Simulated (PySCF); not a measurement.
# Nuclear repulsion and electron count by hand

System: BFO, charge -1, doublet, geometry from GFN2-xTB (a state made from the parent by changing its charge; the spin is typed, not shown lowest). Level: MP2/cc-pVDZ (PySCF). Sums are taken with unrounded values, so a last digit can differ.

Coordinates (Å):

```
atom         x         y         z
----  --------  --------  --------
F1    -1.24683   0.25243   0.11009
B2     0.20093  -0.49120  -0.30936
O3     1.27711   0.02302   0.06950
```

Question: Work out the nuclear repulsion energy and the numbers of alpha and beta electrons.

Answer: In atomic units each pair adds Z_i Z_j / r_ij, with r in bohr (1 bohr = 0.529177 Å).
| pair | r (Å) | r (bohr) | Z_i Z_j | term (Eh) |
|---|---|---|---|---|
| F1-B2 | 1.6808 | 3.1762 | 45 | 14.1680 |
| F1-O3 | 2.5347 | 4.7898 | 72 | 15.0318 |
| B2-O3 | 1.2514 | 2.3649 | 40 | 16.9141 |
The sum is 46.1139 Eh; PySCF gives 46.1139 Eh. The atomic numbers add up to 22, so at charge -1 there are 23 electrons; multiplicity 2 means 1 unpaired, so 12 alpha and 11 beta.
